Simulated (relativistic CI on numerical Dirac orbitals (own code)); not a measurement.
Radial parameters of Rg100+

Calculated at this level of theory: Dirac-Coulomb-Breit CI, orbitals from a KLI potential per configuration, a model potential for QED, unscaled Slater integrals (own radial code, finite nucleus).

Slater integrals F^k, G^k are unscaled and averaged over j, outside the closed core [Ne]; ζ comes from projecting the Hamiltonian with its Breit term on Σ l·s of the shell.

- 3p: ζ(3p) = 1.5741e+07 cm⁻¹; <r>(3p) = 0.1061, <r^2>(3p) = 0.01326 (bohr units).
- 3d: ζ(3d) = 1.7352e+06 cm⁻¹; <r>(3d) = 0.09771, <r^2>(3d) = 0.01102 (bohr units).
- 4p: ζ(4p) = 6.4074e+06 cm⁻¹; <r>(4p) = 0.2022, <r^2>(4p) = 0.04695 (bohr units).

Averages of the first 10 configurations, taken without configuration mixing, which lowers the lowest level and can move excited configurations by several eV; other configurations of the list can lie among them:

```json
{"Configuration": "3s", "Parity": "even", "States": "2", "Average energy above the lowest level (eV)": "0.3"}
{"Configuration": "3p", "Parity": "odd", "States": "6", "Average energy above the lowest level (eV)": "2252.9"}
{"Configuration": "3d", "Parity": "even", "States": "10", "Average energy above the lowest level (eV)": "3859.7"}
{"Configuration": "4s", "Parity": "even", "States": "2", "Average energy above the lowest level (eV)": "9293.2"}
{"Configuration": "4p", "Parity": "odd", "States": "6", "Average energy above the lowest level (eV)": "10208.1"}
{"Configuration": "4d", "Parity": "even", "States": "10", "Average energy above the lowest level (eV)": "10861.2"}
{"Configuration": "4f", "Parity": "odd", "States": "14", "Average energy above the lowest level (eV)": "11065.5"}
{"Configuration": "5s", "Parity": "even", "States": "2", "Average energy above the lowest level (eV)": "13338.2"}
{"Configuration": "5p", "Parity": "odd", "States": "6", "Average energy above the lowest level (eV)": "13793.2"}
{"Configuration": "5d", "Parity": "even", "States": "10", "Average energy above the lowest level (eV)": "14119.8"}
```

Time and hardware: the run behind this took 0.52 s on one thread (processor not recorded).
